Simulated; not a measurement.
Trial structure: Ge3Se2, start arrangement: trigonal bipyramid, atoms in the order Ge-Ge-Se-Ge-Se.

```xyz
5

Ge     1.4354     0.0000     0.0000
Ge    -0.7177     1.2431     0.0000
Se    -0.7177    -1.2431     0.0000
Ge     0.0000     0.0000     2.0386
Se     0.0000     0.0000    -2.0386
```
Charge 0, spin multiplicity 1.

### Question
Does this structure survive relaxation with B3LYP (VWN5)-D3(BJ)/def2-TZVP, restricted, and what comes out?

### Answer
After 13 energy evaluations the energy has fallen by 62.6 kcal/mol and the atoms rearrange to a network that is three-dimensional, 8 bonds (1 Ge with 3 neighbours, 2 Ge with 4 neighbours, 1 Se with 2 neighbours, 1 Se with 3 neighbours). Against the start: No longer counted as bonds: Se3–Se5 (2.49 → 3.60 Å). The end point (Cs): minimum.

Final geometry:
Bonds (Å): Ge1–Ge2 2.755, Ge1–Se3 2.582, Ge1–Ge4 2.586, Ge1–Se5 2.421, Ge2–Se3 2.582, Ge2–Ge4 2.586, Ge2–Se5 2.421, Se3–Ge4 2.607; angles (°): Ge2–Ge1–Se3 57.8, Ge2–Ge1–Ge4 57.8, Ge2–Ge1–Se5 55.3, Se3–Ge1–Ge4 60.6, Se3–Ge1–Se5 92.1, Ge4–Ge1–Se5 112.1, Ge1–Ge2–Se3 57.8, Ge1–Ge2–Ge4 57.8, Ge1–Ge2–Se5 55.3, Se3–Ge2–Ge4 60.6, Se3–Ge2–Se5 92.1, Ge4–Ge2–Se5 112.1, Ge1–Se3–Ge2 64.5, Ge1–Se3–Ge4 59.8, Ge2–Se3–Ge4 59.8, Ge1–Ge4–Ge2 64.4, Ge1–Ge4–Se3 59.6, Ge2–Ge4–Se3 59.6, Ge1–Se5–Ge2 69.4.

Another start of this set ends 17.2 kcal/mol lower at this level (three-dimensional, 8 bonds (2 Ge with 3 neighbours, 1 Ge with 4 neighbours, 2 Se with 3 neighbours); C2v). The multiplicity was held at 1; other spin states were not compared, and one may lie lower. Bonds are judged by distance (1.2 times the sum of covalent radii, 1.32 for bridging hydrogen, 1.5 where pieces are held stiffly; atoms across a flat four-ring of two O, N, S or halogen bridges, and doubly bridged s-block atoms, are not joined).
